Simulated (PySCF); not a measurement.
# Basis and Hamiltonian dependence of the excitation energy of Rn⁺

Rn⁺ [Xe] 4f14 5d10 6s2 6p5 (2P) → Rn⁺ [Xe] 4f14 5d10 6s1 6p5 6d1 (high-spin determinant). All values are computed (PySCF 2.14, energy differences of UHF-based or UKS calculations, no spin-orbit coupling). Values in eV.

```tsv
basis	Hamiltonian	functions	UHF	LDA	PBE0	MP2 (valence)
def2-TZVPPD with the def2 core potential (60 electrons)	ECP	59	27.405	26.891	26.911	26.784
aug-cc-pVQZ-PP with ECP60MDF	ECP	92	27.360	26.871	26.882	26.526
ANO-RCC-VTZP	spin-free X2C	93	n/a	29.585	n/a	n/a
aug-cc-pwCVTZ-PP with ECP60MDF	ECP	96	27.414	26.909	26.927	26.830
aug-cc-pVQZ-DK3	spin-free X2C	118	27.392	n/a	n/a	n/a
aug-cc-pwCVTZ-DK3	spin-free X2C	125	27.455	26.880	26.923	26.809
```

Frozen in the all-electron rows: valence: [Xe] 4f14 5d10; with a core potential, the same shells as far as they lie outside it.

One determinant mixes LS terms of the configuration, so the numbers do not refer to single terms. The upper state lies above the first ionisation limit, where it may autoionise and the basis confines it.
